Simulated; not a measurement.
Program: an electronic-structure code.

Input file:

```yaml
crystal:
  periodic: [false, false, false]
  atoms:
    - { symbol: Si, position_ang: [-0.252785, 0.014092, 1.349929] }
    - { symbol: C, position_ang: [0.802011, -0.134495, -0.204017] }
    - { symbol: C, position_ang: [0.284815, -1.179743, -1.194306] }
    - { symbol: H, position_ang: [0.286265, 1.020705, 2.304924] }
    - { symbol: H, position_ang: [-1.646179, 0.439508, 0.980771] }
    - { symbol: H, position_ang: [-0.386866, -1.29541, 2.053016] }
    - { symbol: H, position_ang: [-1.439056, 2.20581, -0.056404] }
    - { symbol: F, position_ang: [-0.758017, 2.798297, -0.293383] }
    - { symbol: H, position_ang: [0.829809, 0.858294, -0.668913] }
    - { symbol: H, position_ang: [1.831947, -0.367689, 0.095402] }
    - { symbol: H, position_ang: [0.261399, -2.180753, -0.74887] }
    - { symbol: H, position_ang: [-0.732057, -0.947516, -1.531266] }
    - { symbol: H, position_ang: [0.918814, -1.231002, -2.086783] }
basis:
  gaussian: { orbitals: "6-31G*" }
hamiltonian:
  xc: pbe0
neb:
  order_check: false
  images: 7
  f_tol: 0.03
  max_iterations: 8
  spring: -5.0
  final_atoms:
    - { symbol: Si, position_ang: [-1.10643603, 0.79342511, 2.1975776] }
    - { symbol: C, position_ang: [0.93779297, 0.13973736, -1.03458189] }
    - { symbol: C, position_ang: [0.46175485, -1.1523469, -1.68470485] }
    - { symbol: H, position_ang: [0.22968335, 1.29442398, 2.61215308] }
    - { symbol: H, position_ang: [-2.07346294, 0.95746809, 3.31409936] }
    - { symbol: H, position_ang: [-1.02088974, -0.64123078, 1.81899853] }
    - { symbol: H, position_ang: [0.09372177, 0.78195692, -0.75896428] }
    - { symbol: F, position_ang: [-1.62864672, 1.64830417, 0.93416574] }
    - { symbol: H, position_ang: [1.58313825, 0.71412322, -1.70940405] }
    - { symbol: H, position_ang: [1.51592407, -0.06324259, -0.12459793] }
    - { symbol: H, position_ang: [-0.19055824, -1.72077722, -1.01107518] }
    - { symbol: H, position_ang: [-0.10611961, -0.95153879, -2.60029503] }
    - { symbol: H, position_ang: [1.30419802, -1.80020456, -1.95327109] }
  initial_path:
    images:
      - { positions_ang: [[-0.252785, 0.014092, 1.349929], [0.802011, -0.134495, -0.204017], [0.284815, -1.179743, -1.194306], [0.286265, 1.020705, 2.304924], [-1.646179, 0.439508, 0.980771], [-0.386866, -1.29541, 2.053016], [-1.439056, 2.20581, -0.056404], [-0.758017, 2.798297, -0.293383], [0.829809, 0.858294, -0.668913], [1.831947, -0.367689, 0.095402], [0.261399, -2.180753, -0.74887], [-0.732057, -0.947516, -1.531266], [0.918814, -1.231002, -2.086783]] }
      - { positions_ang: [[-0.32529202, 0.09402094, 1.35419355], [0.78092359, -0.06110524, -0.25230009], [0.25326874, -1.13450222, -1.19854409], [0.21617128, 1.08661727, 2.30785907], [-1.72084632, 0.3499239, 1.00686055], [-0.31101314, -1.21511874, 2.01556479], [-1.11334502, 1.9643789, -0.08793169], [-0.79910207, 2.59897305, -0.1394822], [0.89931706, 0.87219147, -0.77671747], [1.77380696, -0.31388156, 0.11103523], [0.16450859, -2.09199787, -0.70283788], [-0.73017918, -0.88305443, -1.59031951], [0.91188154, -1.26634746, -2.04728028]] }
      - { positions_ang: [[-0.39779903, 0.17394988, 1.3584581], [0.75983618, 0.01228453, -0.30058318], [0.22172247, -1.08926145, -1.20278218], [0.14607755, 1.15252955, 2.31079414], [-1.79551363, 0.2603398, 1.0329501], [-0.23516027, -1.13482749, 1.97811359], [-0.78763404, 1.72294781, -0.11945937], [-0.84018715, 2.3996491, 0.0144186], [0.96882511, 0.88608893, -0.88452193], [1.71566692, -0.26007413, 0.12666845], [0.06761817, -2.00324274, -0.65680575], [-0.72830136, -0.81859286, -1.64937302], [0.90494907, -1.30169292, -2.00777755]] }
      - { positions_ang: [[-0.47030605, 0.25387882, 1.36272265], [0.73874877, 0.08567429, -0.34886627], [0.19017621, -1.04402067, -1.20702026], [0.07598383, 1.21844182, 2.31372921], [-1.87018095, 0.1707557, 1.05903966], [-0.15930741, -1.05453623, 1.94066238], [-0.46192306, 1.48151671, -0.15098706], [-0.88127222, 2.20032514, 0.1683194], [1.03833317, 0.8999864, -0.9923264], [1.65752688, -0.20626669, 0.14230168], [-0.02927224, -1.91448761, -0.61077363], [-0.72642354, -0.7541313, -1.70842652], [0.89801661, -1.33703838, -1.96827483]] }
      - { positions_ang: [[-0.54281307, 0.33380775, 1.36698719], [0.71766136, 0.15906405, -0.39714936], [0.15862994, -0.99877989, -1.21125835], [0.0058901, 1.28435409, 2.31666428], [-1.94484826, 0.0811716, 1.08512921], [-0.08345454, -0.97424498, 1.90321118], [-0.13621208, 1.24008561, -0.18251475], [-0.9223573, 2.00100119, 0.3222202], [1.10784123, 0.91388387, -1.10013086], [1.59938684, -0.15245925, 0.1579349], [-0.12616266, -1.82573248, -0.5647415], [-0.72454572, -0.68966973, -1.76748003], [0.89108414, -1.37238384, -1.92877211]] }
      - { positions_ang: [[-0.68371881, 0.44871209, 1.5746348], [0.77269426, 0.15423238, -0.5565075], [0.23441117, -1.03717164, -1.32961998], [0.06183841, 1.28687156, 2.39053648], [-1.97700193, 0.30024572, 1.64237175], [-0.31781334, -0.89099143, 1.88215802], [-0.07872862, 1.12555344, -0.32662713], [-1.09892965, 1.91282694, 0.47520659], [1.22666549, 0.8639437, -1.25244916], [1.57852115, -0.13015509, 0.08730169], [-0.14226155, -1.79949366, -0.67632492], [-0.56993919, -0.75513699, -1.97568378], [0.99436261, -1.47933902, -1.93489686]] }
      - { positions_ang: [[-0.82462455, 0.56361643, 1.7822824], [0.82772716, 0.1494007, -0.71586563], [0.3101924, -1.0755634, -1.4479816], [0.11778673, 1.28938904, 2.46440868], [-2.0091556, 0.51931984, 2.19961428], [-0.55217214, -0.80773788, 1.86110485], [-0.02124516, 1.01102127, -0.47073951], [-1.27550201, 1.82465268, 0.62819297], [1.34548974, 0.81400354, -1.40476746], [1.55765546, -0.10785092, 0.01666849], [-0.15836045, -1.77325485, -0.78790834], [-0.41533266, -0.82060426, -2.18388753], [1.09764108, -1.5862942, -1.9410216]] }
      - { positions_ang: [[-0.96553029, 0.67852077, 1.98993], [0.88276006, 0.14456903, -0.87522376], [0.38597362, -1.11395515, -1.56634323], [0.17373504, 1.29190651, 2.53828088], [-2.04130927, 0.73839396, 2.75685682], [-0.78653094, -0.72448433, 1.84005169], [0.03623831, 0.8964891, -0.6148519], [-1.45207436, 1.73647843, 0.78117936], [1.464314, 0.76406338, -1.55708575], [1.53678977, -0.08554676, -0.05396472], [-0.17445934, -1.74701604, -0.89949176], [-0.26072613, -0.88607152, -2.39209128], [1.20091955, -1.69324938, -1.94714635]] }
      - { positions_ang: [[-1.10643603, 0.79342511, 2.1975776], [0.93779297, 0.13973736, -1.03458189], [0.46175485, -1.1523469, -1.68470485], [0.22968335, 1.29442398, 2.61215308], [-2.07346294, 0.95746809, 3.31409936], [-1.02088974, -0.64123078, 1.81899853], [0.09372177, 0.78195692, -0.75896428], [-1.62864672, 1.64830417, 0.93416574], [1.58313825, 0.71412322, -1.70940405], [1.51592407, -0.06324259, -0.12459793], [-0.19055824, -1.72077722, -1.01107518], [-0.10611961, -0.95153879, -2.60029503], [1.30419802, -1.80020456, -1.95327109]] }
```

Launched with:

```bash
$ dft run input.yaml --threads 2 --pin off --max-ram 3072MiB --backend cpu --events-out ev --progress --plain --runs-dir out
```

Does this input run?

The program refused the input.

```
Error: invalid value for `neb.spring`: must be finite and > 0; got -5 eV/Å²
```

Cost: the PBE0/6-31G* path search behind this (13 atoms in its input) lasted 0.03 s of wall time on 2 threads of Intel Xeon 6975P-C (Granite Rapids). The host was shared with other jobs. The program was a development build.
